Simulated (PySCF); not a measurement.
CH$_{6}$FInO$_{3}$ (SMILES CO.[OH][In]([OH])[F]), singlet, at a GFN2-xTB geometry (such geometries of metal compounds can be far from the true shape) (all electrons, no relativity); CASSCF(4,6)+NEVPT2/STO-3G run with PySCF.

Here is a job for PySCF.
```python
from pyscf import gto, scf, mcscf, mrpt
import numpy

mol = gto.M(
    atom='''
In   -0.10833122    0.38562212   -0.16858077
F     0.92716693    2.05658413   -0.32050816
O    -1.07757878    0.33140623    1.51139452
H    -1.05695009    1.19728144    1.91568230
O    -0.60371022   -0.37449723   -1.89089283
H    -0.53461274    0.28048032   -2.58330129
C     0.63991265   -2.42068372    1.43341660
O     0.77090946   -1.76671603    0.17678894
H    -0.35091778   -2.26530548    1.86421398
H     1.38639581   -1.98480997    2.09643603
H     0.83731305   -3.48914481    1.31266513
H     0.12605945   -2.14068370   -0.43948920
''',
    basis='sto-3g',
    verbose=4,
)

mf = scf.RHF(mol)
mf.kernel()
mc = mcscf.CASSCF(mf, 6, 4)
mc.fix_spin_(ss=0.0)
mc.kernel()
occ = numpy.linalg.eigvalsh(mc.fcisolver.make_rdm1(mc.ci, mc.ncas, mc.nelecas))[::-1]
ss = mc.fcisolver.spin_square(mc.ci, mc.ncas, mc.nelecas)[0]
print('natural occupations', occ.round(4), ' <S^2>', round(ss, 4))
e2 = mrpt.NEVPT(mc).kernel()
print('E(NEVPT2) = %.10f' % (mc.e_tot + e2))
```

What the program printed (banner, timings and long lists left out):

```
PySCF version 2.14.0

[INPUT] verbose = 4
[INPUT] num. atoms = 12
[INPUT] num. electrons = 94
[INPUT] charge = 0
[INPUT] spin (= nelec alpha-beta = 2S) = 0
[INPUT] symmetry False subgroup None
[INPUT] Mole.unit = angstrom
[INPUT] Symbol           X                Y                Z      unit          X                Y                Z       unit  Magmom
[...]
nuclear repulsion = 677.643875324805
number of shells = 32
number of NR pGTOs = 174
number of NR cGTOs = 58
basis = sto-3g
ecp = {}

******** <class 'pyscf.scf.hf.RHF'> ********
method = RHF
initial guess = minao
damping factor = 0
level_shift factor = 0
DIIS = <class 'pyscf.scf.diis.CDIIS'>
diis_start_cycle = 1
diis_space = 8
diis_damp = 0
SCF conv_tol = 1e-09
SCF conv_tol_grad = None
SCF max_cycles = 50
direct_scf = True
direct_scf_tol = 1e-13
Set gradient conv threshold to 3.16228e-05
Initial guess from minao.
init E= -6027.90292251088
[...]
cycle= 1 E= -6043.12950564424  delta_E= -15.2  |g|= 0.708  |ddm|= 4.07
[...]
cycle= 2 E= -6043.34137503178  delta_E= -0.212  |g|= 0.156  |ddm|= 1.22
[...]
cycle= 3 E= -6043.35420494652  delta_E= -0.0128  |g|= 0.0487  |ddm|= 0.309
[...]
cycle= 4 E= -6043.35564812146  delta_E= -0.00144  |g|= 0.0101  |ddm|= 0.11
[...]
cycle= 5 E= -6043.35573288982  delta_E= -8.48e-05  |g|= 0.00272  |ddm|= 0.0284
[...]
cycle= 6 E= -6043.35573984996  delta_E= -6.96e-06  |g|= 0.000721  |ddm|= 0.0085
[...]
cycle= 7 E= -6043.35574039208  delta_E= -5.42e-07  |g|= 0.000154  |ddm|= 0.00272
[...]
cycle= 8 E= -6043.35574041326  delta_E= -2.12e-08  |g|= 5.64e-05  |ddm|= 0.000444
[...]
cycle= 9 E= -6043.35574041707  delta_E= -3.81e-09  |g|= 1.7e-05  |ddm|= 0.000223
[...]
cycle= 10 E= -6043.35574041749  delta_E= -4.2e-10  |g|= 5.02e-06  |ddm|= 7.5e-05
[...]
Extra cycle  E= -6043.35574041751  delta_E= -1.46e-11  |g|= 2.65e-06  |ddm|= 1.27e-05
converged SCF energy = -6043.35574041751

******** <class 'pyscf.mcscf.mc1step.CASSCF'> ********
CAS (2e+2e, 6o), ncore = 45, nvir = 7
max_cycle_macro = 50
max_cycle_micro = 4
conv_tol = 1e-07
conv_tol_grad = None
orbital rotation max_stepsize = 0.02
orbital rotation threshold for CI restart = 0.01
augmented hessian ah_max_cycle = 30
augmented hessian ah_conv_tol = 1e-12
augmented hessian ah_linear dependence = 1e-14
augmented hessian ah_level shift = 1e-08
augmented hessian ah_start_tol = 2.5
augmented hessian ah_start_cycle = 3
augmented hessian ah_grad_trust_region = 3
kf_trust_region = 3
kf_interval = 4
ci_response_space = 4
ci_grad_trust_region = 3
with_dep4 0
natorb = False
canonicalization = True
sorting_mo_energy = False
ao2mo_level = 2
internal_rotation = False
******** <class 'pyscf.fci.addons.SpinPenaltyFCISolver'> ********
max. cycles = 50
conv_tol = 1e-08
davidson only = True
linear dependence = 1e-12
level shift = 0.001
max iter space = 12
nroots = 1
pspace_size = 400
spin = None
CASCI E = -6043.36501865203  S^2 = 0.0000000
Set conv_tol_grad to 0.000316228
macro iter   1 ( 21 JK    4 micro), CASSCF E = -6043.37433196389  dE = -9.31331186e-03  S^2 = 0.0000000
               |grad[o]|=0.0238  |grad[c]|=0.0173  |ddm|=0.0752  |maxRot[o]|=0.268
macro iter   2 ( 21 JK    4 micro), CASSCF E = -6043.37921655505  dE = -4.88459116e-03  S^2 = 0.0000000
               |grad[o]|=0.0181  |grad[c]|=0.0414  |ddm|=0.057  |maxRot[o]|=0.235
macro iter   3 ( 21 JK    4 micro), CASSCF E = -6043.38206199293  dE = -2.84543788e-03  S^2 = 0.0000000
               |grad[o]|=0.0151  |grad[c]|=0.0126  |ddm|=0.0209  |maxRot[o]|=0.127
macro iter   4 ( 21 JK    4 micro), CASSCF E = -6043.38299618581  dE = -9.34192884e-04  S^2 = 0.0000000
               |grad[o]|=0.0123  |grad[c]|=0.0124  |ddm|=0.012  |maxRot[o]|=0.0525
macro iter   5 ( 21 JK    4 micro), CASSCF E = -6043.38315604775  dE = -1.59861937e-04  S^2 = 0.0000000
               |grad[o]|=0.0109  |grad[c]|=0.0148  |ddm|=0.011  |maxRot[o]|=0.0537
macro iter   6 ( 21 JK    4 micro), CASSCF E = -6043.38325406415  dE = -9.80164014e-05  S^2 = 0.0000000
[...]
CASSCF energy = -6043.38957238816
CASCI E = -6043.38957238816  E(CI) = -3.78050767081004  S^2 = 0.0000000
[...]
2 O 2py         -0.08744   0.09959  -0.07910  -0.01966  -0.51250
2 O 2pz          0.67902  -0.23090   0.20432   0.37462  -0.27238
3 H 1s           0.10111   0.00403   0.00348   0.03348   0.72326
4 O 1s          -0.00023  -0.00012   0.00069   0.00012   0.00029
4 O 2s           0.02206   0.00019  -0.03489  -0.02032  -0.01914
4 O 2px         -0.02146   0.09367  -0.07410   0.10862  -0.03566
4 O 2py          0.07375   0.08596  -0.10708   0.00749   0.01766
4 O 2pz          0.08936   0.05289  -0.09891  -0.04878  -0.02318
5 H 1s          -0.01948   0.01840   0.00601   0.04480   0.00840
6 C 1s          -0.00013   0.00006   0.00004   0.00037   0.00006
6 C 2s           0.00204  -0.00214   0.00230  -0.01006  -0.00122
6 C 2px         -0.00319   0.00293  -0.00163   0.01143   0.00363
6 C 2py          0.00064  -0.00235   0.00533  -0.00370   0.00398
6 C 2pz          0.00783   0.00274  -0.01778  -0.00620  -0.01446
7 O 1s          -0.00040   0.00001   0.00057   0.00067   0.00055
7 O 2s           0.02993   0.00178  -0.03859  -0.03165  -0.03596
7 O 2px         -0.02970   0.02395   0.00601   0.06260   0.01727
7 O 2py          0.05765  -0.00282  -0.06316  -0.04707  -0.05925
7 O 2pz          0.01402  -0.00418  -0.00662  -0.01348  -0.00350
8 H 1s           0.00046   0.00071   0.00031   0.00280  -0.00008
9 H 1s          -0.00091  -0.00240   0.00375  -0.00357   0.00233
10 H 1s          0.00295   0.00100  -0.00645   0.00456  -0.00292
11 H 1s         -0.01165  -0.00657   0.01696   0.00606  -0.00282
               #6
0 In 1s          0.00015
0 In 2s         -0.00063
0 In 3s          0.00169
0 In 4s         -0.00386
0 In 5s          0.16007
0 In 2px         0.00068
0 In 2py        -0.00026
0 In 2pz         0.00060
0 In 3px        -0.00185
0 In 3py         0.00038
0 In 3pz        -0.00297
0 In 4px         0.01505
0 In 4py        -0.00669
0 In 4pz         0.01231
0 In 5px        -0.54511
0 In 5py         0.16290
0 In 5pz        -0.63126
0 In 3dxy       -0.00050
0 In 3dyz       -0.00141
0 In 3dz^2      -0.00142
0 In 3dxz       -0.00112
0 In 3dx2-y2     0.00001
0 In 4dxy        0.01849
0 In 4dyz        0.04942
0 In 4dz^2       0.05421
0 In 4dxz        0.03465
0 In 4dx2-y2     0.00251
1 F 1s           0.00003
1 F 2s          -0.00162
1 F 2px          0.08931
1 F 2py         -0.03772
1 F 2pz          0.09541
2 O 1s          -0.00012
2 O 2s           0.00402
2 O 2px          0.14969
2 O 2py         -0.10817
2 O 2pz          0.02138
3 H 1s           0.09518
4 O 1s           0.00342
4 O 2s          -0.19124
4 O 2px          0.00039
4 O 2py         -0.23911
4 O 2pz         -0.27544
5 H 1s           0.02553
6 C 1s          -0.00019
6 C 2s           0.00357
6 C 2px          0.00518
6 C 2py          0.00636
6 C 2pz          0.00026
7 O 1s          -0.00067
7 O 2s           0.04735
7 O 2px         -0.00161
7 O 2py          0.09756
7 O 2pz          0.02026
8 H 1s           0.00729
9 H 1s          -0.00255
10 H 1s          0.00830
11 H 1s         -0.00224
<CAS-nat-orb|mo-hf>  46     41       0.50102411
<CAS-nat-orb|mo-hf>  46     46       0.49639863
<CAS-nat-orb|mo-hf>  47     41       0.43141129
<CAS-nat-orb|mo-hf>  47     47       0.77659670
<CAS-nat-orb|mo-hf>  48     48       0.57401978
<CAS-nat-orb|mo-hf>  48     49       0.52466073
<CAS-nat-orb|mo-hf>  48     50       0.54561961
<CAS-nat-orb|mo-hf>  49     49       0.44554563
<CAS-nat-orb|mo-hf>  49     50      -0.42506617
<CAS-nat-orb|mo-hf>  49     51       0.70213309
<CAS-nat-orb|mo-hf>  50     57       0.69133436
<CAS-nat-orb|mo-hf>  50     58      -0.58943849
<CAS-nat-orb|mo-hf>  51     49       0.71316559
Sr    (-1)',   E = -0.00009867096526
Si    (+1)',   E = -0.01790775277614
Sijrs (0)  ,   E = -0.11138359981310
Sijr  (+1) ,   E = -0.02084067693703
Srsi  (-1) ,   E = -0.00046985214580
Srs   (-2) ,   E = -0.00003622694031
Sij   (+2) ,   E = -0.02039242049111
Sir   (0)' ,   E = -0.00665363091896
Nevpt2 Energy = -0.177782830987699
E(NEVPT2) = -6043.5673552191
```
